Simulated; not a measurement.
Reactions of C₂H₈B₂FN, SMILES `BN(C)B(C)F`.

Isolated molecules relaxed with PBE0-D4/def2-TZVP; ΔE leaves out vibrations. CBS: MP2 limit from def2 TZ/QZ plus the TZ coupled-cluster correction, frozen cores. This one scheme is used for every species. Functionals use def2-TZVPP. def2 core potentials past Kr. For Sb outer-core shells are correlated without core-valence functions, which leaves a few kJ/mol of doubt a bond. Each species was taken in one conformer, which may not be the lowest. Close contacts that the SMILES don't draw, and that count in the energies: Al···F 2.01 Å in `CB(F)[NH][AlH2]`.

| reaction | CCSD(T)/CBS(def2) (kcal/mol) |
| --- | --- |
| `BN(C)B(C)F` + `[Cl][SbH2]` → `C[B](F)[SbH][Cl]` + `BNC` | 19.8 |
| `BN(C)B(C)F` + `[NH2][AlH2]` → `CB(F)[NH][AlH2]` + `BNC` | ? |
| `BN(C)B(C)F` + H–F → `CB(F)F` + `BNC` | -15.6 |
| `BN(C)B(C)F` + `C=N` → `C=NB(C)F` + `BNC` | 2.9 |

Fill in the missing values. (An estimate is asked.)

The calculation gave: `BN(C)B(C)F` + `[NH2][AlH2]` → `CB(F)[NH][AlH2]` + `BNC`: -7.3 kcal/mol.

Largest T1 diagnostic: 0.013, for `C[B](F)[SbH][Cl]`.

Wall times of runs on species here (2 to 14 atoms): PBE0-D4/def2-TZVPP single point (10 runs), 0.15 to 3.7 s each; PBE0-D4/def2-TZVP vibrational analysis (10 runs), 1.2 s to 4.3 min each. They ran on 2 to 4 threads of various AMD EPYC and Arm Neoverse processors (where recorded). Some hosts were shared, and the program was a development build.
